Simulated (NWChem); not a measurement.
```csv
,SMILES,formula,geometry optimised at
A,[SiH3]/C=C\Cl,C2H5ClSi,PBE0/def2-SVP
B,[F][W]([F])([F])([F])([F])[F],WF6,PBE0/def2-SVP
C,[Mo]([F])(=[S])([Cl])=[NH],MoNHSClF,PBE0/def2-SVP
D,C(C#N)[SiH2]Cl,C2H4ClNSi,PBE0/def2-SVP
```

Question: Rank by dipole moment, lowest first, as NWChem gives it at PBE/def2-SVP; def2 core potentials past Kr. Flexible species stand in one conformer each, which need not be the lowest.

Answer: B (0.00 D), A (1.23 D), C (1.93 D), D (3.96 D)
